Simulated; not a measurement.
Al(NCMe)H3 (C₂H₆AlN). The state is a triplet with charge 0. Geometry r2SCAN-D4/def2-SVP, that of the neutral singlet; atoms count from 1.

```xyz
10

Al    1.475   -1.193   -1.473
N     0.231   -0.186   -0.241
C    -0.479    0.388    0.471
C    -1.363    1.103    1.362
H    -2.160    1.594    0.783
H    -0.797    1.867    1.916
H    -1.818    0.402    2.078
H     2.465   -1.825   -0.380
H     2.028    0.030   -2.349
H     0.418   -2.180   -2.167
```

At PBE0-D4/def2-TZVP a singlet of charge 0 lies 5.66 eV below the triplet at the same geometry.

Problem. Estimate the Mulliken populations from the PBE0/def2-TZVP orbitals of the program.

Solution. 
| atom | charge (e) | spin (α − β) |
| --- | --- | --- |
| Al1 | 0.24 | 0.10 |
| N2 | -0.16 | 0.52 |
| C3 | -0.10 | 0.73 |
| C4 | -0.26 | -0.07 |
| H5 | 0.15 | 0.03 |
| H6 | 0.13 | 0.10 |
| H7 | 0.15 | 0.02 |
| H8 | -0.09 | 0.11 |
| H9 | -0.09 | 0.10 |
| H10 | 0.02 | 0.36 |
Mulliken values and Mayer orders depend strongly on the basis.

Problem. Where does the spin sit?

Solution. Summed by element: Al 0.10, N 0.52, C 0.66, H 0.71, of 2 unpaired in all. Largest on single atoms: C3 0.73, N2 0.52, H10 0.36.

Problem. And the Mayer bond orders between bonded heavy atoms (over 0.3)?

Solution. Al1–N2 0.91 (2.02 Å); N2–C3 1.85 (1.16 Å); C3–C4 1.09 (1.44 Å).
